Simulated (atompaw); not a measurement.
# Scattering properties, PAW (atompaw) potential for No (Z = 102)

- Element: No
- Generator: atompaw 4.2.0.5
- Type: PAW
- Functional: LDA (PW92)
- Relativity: scalar-relativistic
- Frozen core: [Xe] 4f14
- Valence charge: 34
- Reference configuration: 5d10 5f13.5 6s2 6p6 6d0.5 7s2 7p0
- Partial waves: 6s (bound); 7s (bound); 6p (bound); 7p (bound, empty); 5d (bound); 6d (bound); 5f (bound); 5f channel at -0.5 Ry
- Local potential: troulliermartins scheme with l = 4 at 0.5 Ry, radius 2.15 bohr
- Core correction: smooth core density matched at 2.05 bohr
- Augmentation charge: besselshape compensation charge, radius 2.40 bohr; PAW radius 2.40 bohr; waves and projectors: bloechl

The phase is arctan(r·u′/u) with u = r·R(r), unwrapped; energies in Ry, scanned from -13 to 5 Ry. A pole is an energy at which the radial function vanishes at the test radius. The pseudo phase is shifted by a multiple of π to meet the all-electron one at the reference energy, and phase errors are pseudo minus all-electron; the curves can meet again beyond the range given. Levels narrower than the energy grid can be missing from the lists of poles.

Q: For each channel, where are the poles, and over which energies does the pseudopotential scatter like the atom?

A:

| channel | radius (bohr) | reference energy (Ry) | poles, all-electron | poles, pseudo | unbroken range about the reference energy with phases within 0.05 rad | phase error 1 Ry above the reference energy (rad) |
| --- | --- | --- | --- | --- | --- | --- |
| s | 2.42 | -0.36 | -4.80, 4.38 | -4.80, 2.88 | below 2.0 | -0.027 |
| p | 2.42 | -0.08 | -1.55 | -1.55 | below 2.2 | -0.001 |
| d | 2.42 | -0.08 | -10.97, 1.87 | -10.97, 1.99 | below 3.7 | +0.008 |
| f | 2.42 | -0.64 | -0.53 | -0.53 | below 2.3 | +0.000 |

Phases in the s channel:

```json
{"E (Ry)": "-13.00", "all-electron": "1.448", "pseudo": "1.448"}
{"E (Ry)": "-12.52", "all-electron": "1.446", "pseudo": "1.445"}
{"E (Ry)": "-12.04", "all-electron": "1.443", "pseudo": "1.442"}
{"E (Ry)": "-11.56", "all-electron": "1.440", "pseudo": "1.439"}
{"E (Ry)": "-11.08", "all-electron": "1.436", "pseudo": "1.436"}
{"E (Ry)": "-10.60", "all-electron": "1.433", "pseudo": "1.432"}
{"E (Ry)": "-10.12", "all-electron": "1.429", "pseudo": "1.428"}
{"E (Ry)": "-9.64", "all-electron": "1.424", "pseudo": "1.424"}
{"E (Ry)": "-9.16", "all-electron": "1.419", "pseudo": "1.419"}
{"E (Ry)": "-8.68", "all-electron": "1.414", "pseudo": "1.413"}
{"E (Ry)": "-8.20", "all-electron": "1.407", "pseudo": "1.407"}
{"E (Ry)": "-7.72", "all-electron": "1.400", "pseudo": "1.399"}
{"E (Ry)": "-7.24", "all-electron": "1.391", "pseudo": "1.390"}
{"E (Ry)": "-6.76", "all-electron": "1.379", "pseudo": "1.379"}
{"E (Ry)": "-6.28", "all-electron": "1.363", "pseudo": "1.362"}
{"E (Ry)": "-5.80", "all-electron": "1.335", "pseudo": "1.334"}
{"E (Ry)": "-5.32", "all-electron": "1.248", "pseudo": "1.246"}
{"E (Ry)": "-4.84", "all-electron": "-1.524", "pseudo": "-1.524"}
{"E (Ry)": "-4.36", "all-electron": "-1.722", "pseudo": "-1.723"}
{"E (Ry)": "-3.88", "all-electron": "-1.765", "pseudo": "-1.766"}
{"E (Ry)": "-3.40", "all-electron": "-1.795", "pseudo": "-1.796"}
{"E (Ry)": "-2.92", "all-electron": "-1.825", "pseudo": "-1.826"}
{"E (Ry)": "-2.44", "all-electron": "-1.859", "pseudo": "-1.861"}
{"E (Ry)": "-1.96", "all-electron": "-1.905", "pseudo": "-1.906"}
{"E (Ry)": "-1.48", "all-electron": "-1.968", "pseudo": "-1.970"}
{"E (Ry)": "-1.00", "all-electron": "-2.067", "pseudo": "-2.068"}
{"E (Ry)": "-0.52", "all-electron": "-2.244", "pseudo": "-2.244"}
{"E (Ry)": "-0.04", "all-electron": "-2.609", "pseudo": "-2.611"}
{"E (Ry)": "0.44", "all-electron": "-3.321", "pseudo": "-3.338"}
{"E (Ry)": "0.92", "all-electron": "-3.974", "pseudo": "-4.008"}
{"E (Ry)": "1.40", "all-electron": "-4.292", "pseudo": "-4.331"}
{"E (Ry)": "1.88", "all-electron": "-4.450", "pseudo": "-4.497"}
{"E (Ry)": "2.36", "all-electron": "-4.541", "pseudo": "-4.605"}
{"E (Ry)": "2.84", "all-electron": "-4.602", "pseudo": "-4.704"}
{"E (Ry)": "3.32", "all-electron": "-4.645", "pseudo": "-4.875"}
{"E (Ry)": "3.80", "all-electron": "-4.679", "pseudo": "-6.694"}
{"E (Ry)": "4.28", "all-electron": "-4.707", "pseudo": "-7.622"}
{"E (Ry)": "4.76", "all-electron": "-4.732", "pseudo": "-7.736"}
```

Run time: the atompaw run behind this took 28 s (wall time) on one thread (processor not recorded).
